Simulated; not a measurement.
Nudged elastic band run: GaH5OS

Input file:

```yaml
crystal:
  periodic: [false, false, false]
  atoms:
    - { symbol: Ga, position_ang: [-0.012738, 0.020826, 0.168991] }
    - { symbol: O, position_ang: [-0.192596, -0.545761, 1.896462] }
    - { symbol: H, position_ang: [-1.07774, -0.867449, 2.109197] }
    - { symbol: H, position_ang: [1.483, 0.071195, -0.292936] }
    - { symbol: H, position_ang: [-1.302566, 0.00332, -0.730198] }
    - { symbol: S, position_ang: [-0.072244, 2.640608, 1.188629] }
    - { symbol: H, position_ang: [1.274569, 2.725069, 1.288447] }
    - { symbol: H, position_ang: [-0.166484, 1.847091, 2.28581] }
basis:
  gaussian: { orbitals: def2-SVP }
hamiltonian:
  xc: b3lyp
neb:
  order_check: false
  images: 5
  f_tol: 0.05
  max_iterations: 60
  final_atoms:
    - { symbol: Ga, position_ang: [0.09766988, 0.53335441, 0.048772] }
    - { symbol: O, position_ang: [-0.24317455, -0.20408251, 2.0917375] }
    - { symbol: H, position_ang: [-1.09580063, -0.64923036, 2.21708282] }
    - { symbol: H, position_ang: [1.53222007, -0.01528218, -0.25083032] }
    - { symbol: H, position_ang: [-1.24948454, 0.05096089, -0.60177849] }
    - { symbol: S, position_ang: [-0.04480432, 2.67227418, 0.85261564] }
    - { symbol: H, position_ang: [1.2819724, 2.81817561, 1.07656078] }
    - { symbol: H, position_ang: [-0.34539731, 0.68872896, 2.48024207] }
  initial_path:
    images:
      - { positions_ang: [[-0.012738, 0.020826, 0.168991], [-0.192596, -0.545761, 1.896462], [-1.07774, -0.867449, 2.109197], [1.483, 0.071195, -0.292936], [-1.302566, 0.00332, -0.730198], [-0.072244, 2.640608, 1.188629], [1.274569, 2.725069, 1.288447], [-0.166484, 1.847091, 2.28581]] }
      - { positions_ang: [[0.0056936, 0.01598503, 0.11152928], [-0.14701605, -0.36629461, 1.97574069], [-1.04549596, -0.67397228, 2.21525904], [1.46760257, 0.04929825, -0.43697719], [-1.29487531, 0.00792222, -0.7701439], [-0.00481199, 2.57266001, 1.06823438], [1.05737688, 2.63847655, 1.57143433], [-0.10527273, 1.65082384, 2.17932537]] }
      - { positions_ang: [[0.0241252, 0.01114407, 0.05406755], [-0.1014361, -0.18682822, 2.05501939], [-1.01325192, -0.48049557, 2.32132107], [1.45220513, 0.0274015, -0.58101839], [-1.28718462, 0.01252444, -0.81008979], [0.06262001, 2.50471201, 0.94783976], [0.84018475, 2.5518841, 1.85442166], [-0.04406146, 1.45455668, 2.07284075]] }
      - { positions_ang: [[0.04255681, 0.0063031, -0.00339417], [-0.05585615, -0.00736184, 2.13429808], [-0.98100788, -0.28701885, 2.42738311], [1.4368077, 0.00550475, -0.72505958], [-1.27949393, 0.01712666, -0.85003569], [0.13005202, 2.43676402, 0.82744514], [0.62299263, 2.46529165, 2.13740899], [0.01714981, 1.25828952, 1.96635612]] }
      - { positions_ang: [[0.06092783, 0.18198687, 0.01399455], [-0.11829561, -0.07293539, 2.12011122], [-1.01927213, -0.40775602, 2.35728301], [1.46861182, -0.00142423, -0.56698316], [-1.2694908, 0.02840474, -0.76728329], [0.07176658, 2.51526741, 0.83583531], [0.84265255, 2.58291963, 1.78379292], [-0.10369923, 1.068436, 2.13765144]] }
      - { positions_ang: [[0.07929886, 0.35767064, 0.03138328], [-0.18073508, -0.13850895, 2.10592436], [-1.05753638, -0.52849319, 2.28718291], [1.50041594, -0.0083532, -0.40890674], [-1.25948767, 0.03968281, -0.68453089], [0.01348113, 2.59377079, 0.84422547], [1.06231247, 2.70054762, 1.43017685], [-0.22454827, 0.87858248, 2.30894676]] }
      - { positions_ang: [[0.09766988, 0.53335441, 0.048772], [-0.24317455, -0.20408251, 2.0917375], [-1.09580063, -0.64923036, 2.21708282], [1.53222007, -0.01528218, -0.25083032], [-1.24948454, 0.05096089, -0.60177849], [-0.04480432, 2.67227418, 0.85261564], [1.2819724, 2.81817561, 1.07656078], [-0.34539731, 0.68872896, 2.48024207]] }
```

Launched with:

```bash
$ dft run input.yaml --threads 2 --pin off --max-ram 3072MiB --backend cpu --events-out ev --progress --plain --runs-dir out
```

Output, in part (warnings, iteration lines, the closing report on the highest movable image, with atoms numbered from 0):

```
NEB end point (image 0): max|allowed force component| = 1.329e-2 eV/Å (the criterion of neb.relax_end_points is 1.000e-2)
NEB end point (image 6): max|allowed force component| = 1.429e-2 eV/Å (the criterion of neb.relax_end_points is 1.000e-2)
NEB iter   1: max|band force component| = 6.261e0 eV/Å  barrier→ = 1.6476 eV  barrier← = 2.2574 eV  Δτ_max = 0.2000 Å  (166 SCF iters)
NEB iter   2: max|band force component| = 2.480e0 eV/Å  barrier→ = 0.5713 eV  barrier← = 1.1812 eV  Δτ_max = 0.1986 Å  (143 SCF iters)
NEB iter   3: max|band force component| = 1.027e0 eV/Å  barrier→ = 0.2256 eV  barrier← = 0.8355 eV  Δτ_max = 0.1986 Å  (137 SCF iters)
NEB iter   4: max|band force component| = 8.440e-1 eV/Å  barrier→ = 0.1537 eV  barrier← = 0.7635 eV  Δτ_max = 0.1946 Å  (134 SCF iters)
NEB iter   5: max|band force component| = 5.957e-1 eV/Å  barrier→ = 0.1574 eV  barrier← = 0.7672 eV  Δτ_max = 0.1968 Å  (123 SCF iters)
NEB iter   6: max|band force component| = 4.546e-1 eV/Å  barrier→ = 0.1114 eV  barrier← = 0.7213 eV  CI = image 2  Δτ_max = 0.0914 Å  (128 SCF iters)
NEB iter   7: max|band force component| = 1.437e-1 eV/Å  barrier→ = 0.1158 eV  barrier← = 0.7256 eV  CI = image 2  Δτ_max = 0.0264 Å  (122 SCF iters)
NEB iter   8: max|band force component| = 1.212e-1 eV/Å  barrier→ = 0.1134 eV  barrier← = 0.7233 eV  CI = image 2  Δτ_max = 0.0149 Å  (116 SCF iters)
NEB iter   9: max|band force component| = 4.225e-2 eV/Å  barrier→ = 0.1123 eV  barrier← = 0.7222 eV  CI = image 2  Δτ_max = 0.0000 Å  (236 SCF iters)
Total energy: -65332.52213651 eV, -2400.9259045426 hartree
Atom 0 at     0.040420     0.217222     0.099053 Å, force    -0.001240     0.001722     0.001440 eV/Å
Atom 1 at    -0.188001    -0.163361     1.974488 Å, force     0.002451     0.013153    -0.041826 eV/Å
Atom 2 at    -0.997303    -0.636808     2.213393 Å, force    -0.021021    -0.015786     0.040113 eV/Å
Atom 3 at     1.523950     0.015110    -0.344428 Å, force     0.006251     0.002256     0.003932 eV/Å
Atom 4 at    -1.291447     0.023256    -0.704152 Å, force     0.003932     0.002188    -0.007880 eV/Å
Atom 5 at    -0.105683     2.530071     1.196523 Å, force    -0.000853     0.003552    -0.002797 eV/Å
Atom 6 at     1.221035     2.624926     1.449437 Å, force    -0.010303    -0.003417    -0.002001 eV/Å
Atom 7 at    -0.269769     1.284482     2.030089 Å, force     0.020784    -0.003669     0.009019 eV/Å
Dipole moment:    -0.092577    -0.025925     0.145653 e Å
```

The run converged. A vibrational analysis at the climbing image gives one clearly imaginary mode, 609i cm⁻¹: a first-order saddle point. The orbitals stay closed-shell, which can raise the energy where a bond breaks towards radicals; this wasn't checked here.

Final band (atoms are numbered from 1 in the order of the input):

```json
{"image": "0", "path coordinate (Å)": "0.00", "energy (kcal/mol)": "0.0", "S6–H8 (Å)": "1.36", "Ga1–S6 (Å)": "2.81", "O2–H8 (Å)": "2.42"}
{"image": "1", "path coordinate (Å)": "0.44", "energy (kcal/mol)": "0.5", "S6–H8 (Å)": "1.38", "Ga1–S6 (Å)": "2.75", "O2–H8 (Å)": "1.96"}
{"image": "2", "path coordinate (Å)": "0.87", "energy (kcal/mol)": "2.6", "S6–H8 (Å)": "1.51", "Ga1–S6 (Å)": "2.56", "O2–H8 (Å)": "1.45"}
{"image": "3", "path coordinate (Å)": "1.17", "energy (kcal/mol)": "-3.3", "S6–H8 (Å)": "1.78", "Ga1–S6 (Å)": "2.47", "O2–H8 (Å)": "1.14"}
{"image": "4", "path coordinate (Å)": "1.46", "energy (kcal/mol)": "-11.6", "S6–H8 (Å)": "2.09", "Ga1–S6 (Å)": "2.36", "O2–H8 (Å)": "1.01"}
{"image": "5", "path coordinate (Å)": "1.75", "energy (kcal/mol)": "-13.7", "S6–H8 (Å)": "2.38", "Ga1–S6 (Å)": "2.30", "O2–H8 (Å)": "0.99"}
{"image": "6", "path coordinate (Å)": "2.05", "energy (kcal/mol)": "-14.1", "S6–H8 (Å)": "2.58", "Ga1–S6 (Å)": "2.29", "O2–H8 (Å)": "0.98"}
```

Time of the run: 96 s on 2 threads of Arm Neoverse V1, with other jobs on the host, peak memory 0.19 GiB.
